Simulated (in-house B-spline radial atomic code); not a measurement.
Spin-orbit splittings of orbital energies (j = l + 1/2 less j = l - 1/2) and ratios of mean radii (lower j over upper j) along the 52-electron series, configuration [Kr] 4d10 4f6. Computed with an all-electron radial atomic-structure program (B-spline basis): Dirac-Hartree-Fock, average of the configuration, finite nuclei.

```json
{"ion": "Er16+", "Z": "68", "splitting of 3p (eV)": "196.66", "radius ratio of 3p": "0.94111", "splitting of 4f (eV)": "1.5818", "radius ratio of 4f": "0.99288", "splitting of 3d (eV)": "42.413", "radius ratio of 3d": "0.97966"}
{"ion": "Tm17+", "Z": "69", "splitting of 3p (eV)": "211.27", "radius ratio of 3p": "0.93928", "splitting of 4f (eV)": "1.8046", "radius ratio of 4f": "0.99277", "splitting of 3d (eV)": "45.561", "radius ratio of 3d": "0.97905"}
{"ion": "Yb18+", "Z": "70", "splitting of 3p (eV)": "226.77", "radius ratio of 3p": "0.93742", "splitting of 4f (eV)": "2.0459", "radius ratio of 4f": "0.99264", "splitting of 3d (eV)": "48.884", "radius ratio of 3d": "0.97843"}
{"ion": "Lu19+", "Z": "71", "splitting of 3p (eV)": "?", "radius ratio of 3p": "?", "splitting of 4f (eV)": "?", "radius ratio of 4f": "?", "splitting of 3d (eV)": "?", "radius ratio of 3d": "?"}
{"ion": "Hf20+", "Z": "72", "splitting of 3p (eV)": "260.55", "radius ratio of 3p": "0.93358", "splitting of 4f (eV)": "2.588", "radius ratio of 4f": "0.99236", "splitting of 3d (eV)": "56.082", "radius ratio of 3d": "0.97716"}
{"ion": "Ta21+", "Z": "73", "splitting of 3p (eV)": "278.93", "radius ratio of 3p": "0.9316", "splitting of 4f (eV)": "2.8906", "radius ratio of 4f": "0.9922", "splitting of 3d (eV)": "59.971", "radius ratio of 3d": "0.97651"}
{"ion": "W22+", "Z": "74", "splitting of 3p (eV)": "?", "radius ratio of 3p": "?", "splitting of 4f (eV)": "?", "radius ratio of 4f": "?", "splitting of 3d (eV)": "?", "radius ratio of 3d": "?"}
{"ion": "Re23+", "Z": "75", "splitting of 3p (eV)": "318.92", "radius ratio of 3p": "0.92753", "splitting of 4f (eV)": "3.5644", "radius ratio of 4f": "0.99186", "splitting of 3d (eV)": "68.365", "radius ratio of 3d": "0.97518"}
{"ion": "Os24+", "Z": "76", "splitting of 3p (eV)": "340.63", "radius ratio of 3p": "0.92543", "splitting of 4f (eV)": "3.9376", "radius ratio of 4f": "0.99168", "splitting of 3d (eV)": "72.885", "radius ratio of 3d": "0.9745"}
{"ion": "Ir25+", "Z": "77", "splitting of 3p (eV)": "363.56", "radius ratio of 3p": "0.92328", "splitting of 4f (eV)": "4.3364", "radius ratio of 4f": "0.99149", "splitting of 3d (eV)": "77.63", "radius ratio of 3d": "0.97381"}
{"ion": "Pt26+", "Z": "78", "splitting of 3p (eV)": "387.76", "radius ratio of 3p": "0.9211", "splitting of 4f (eV)": "4.7619", "radius ratio of 4f": "0.9913", "splitting of 3d (eV)": "82.609", "radius ratio of 3d": "0.97311"}
{"ion": "Au27+", "Z": "79", "splitting of 3p (eV)": "413.3", "radius ratio of 3p": "0.91887", "splitting of 4f (eV)": "5.2153", "radius ratio of 4f": "0.9911", "splitting of 3d (eV)": "87.828", "radius ratio of 3d": "0.9724"}
{"ion": "Hg28+", "Z": "80", "splitting of 3p (eV)": "440.24", "radius ratio of 3p": "0.91659", "splitting of 4f (eV)": "5.6977", "radius ratio of 4f": "0.99089", "splitting of 3d (eV)": "93.296", "radius ratio of 3d": "0.97168"}
{"ion": "Tl29+", "Z": "81", "splitting of 3p (eV)": "468.65", "radius ratio of 3p": "0.91426", "splitting of 4f (eV)": "6.2102", "radius ratio of 4f": "0.99068", "splitting of 3d (eV)": "99.021", "radius ratio of 3d": "0.97095"}
{"ion": "Pb30+", "Z": "82", "splitting of 3p (eV)": "?", "radius ratio of 3p": "?", "splitting of 4f (eV)": "?", "radius ratio of 4f": "?", "splitting of 3d (eV)": "?", "radius ratio of 3d": "?"}
{"ion": "Bi31+", "Z": "83", "splitting of 3p (eV)": "530.15", "radius ratio of 3p": "0.90947", "splitting of 4f (eV)": "7.3304", "radius ratio of 4f": "0.99023", "splitting of 3d (eV)": "111.28", "radius ratio of 3d": "0.96945"}
{"ion": "Po32+", "Z": "84", "splitting of 3p (eV)": "563.39", "radius ratio of 3p": "0.90699", "splitting of 4f (eV)": "7.9406", "radius ratio of 4f": "0.99", "splitting of 3d (eV)": "117.83", "radius ratio of 3d": "0.96869"}
{"ion": "At33+", "Z": "85", "splitting of 3p (eV)": "598.41", "radius ratio of 3p": "0.90447", "splitting of 4f (eV)": "8.5858", "radius ratio of 4f": "0.98976", "splitting of 3d (eV)": "124.66", "radius ratio of 3d": "0.96792"}
{"ion": "Rn34+", "Z": "86", "splitting of 3p (eV)": "635.26", "radius ratio of 3p": "0.90189", "splitting of 4f (eV)": "9.2673", "radius ratio of 4f": "0.98952", "splitting of 3d (eV)": "131.81", "radius ratio of 3d": "0.96713"}
```

Q: Fill in the row of Lu19+.

A: splitting of 3p (eV): 243.18; radius ratio of 3p: 0.93552; splitting of 4f (eV): 2.3067; radius ratio of 4f: 0.99251; splitting of 3d (eV): 52.388; radius ratio of 3d: 0.9778.

Q: Fill in the row of W22+.

A: splitting of 3p (eV): 298.37; radius ratio of 3p: 0.92959; splitting of 4f (eV): 3.2158; radius ratio of 4f: 0.99204; splitting of 3d (eV): 64.063; radius ratio of 3d: 0.97585.

Q: Fill in the row of Pb30+.

A: splitting of 3p (eV): 498.6; radius ratio of 3p: 0.91189; splitting of 4f (eV): 6.754; radius ratio of 4f: 0.99046; splitting of 3d (eV): 105.01; radius ratio of 3d: 0.9702.

Q: With what power of Z does the column «splitting of 3p (eV)» change over this range?

A: A fit of the logarithm of its size against log Z from Z = 68 to 86 has slope 4.99. An unscreened hydrogenic electron would give 4 at low Z; screening and relativity both raise the apparent power.

Run times: 19 timed runs behind this took 0.76 to 1.7 s of wall time each (median 1 s), on one thread (processor not recorded).
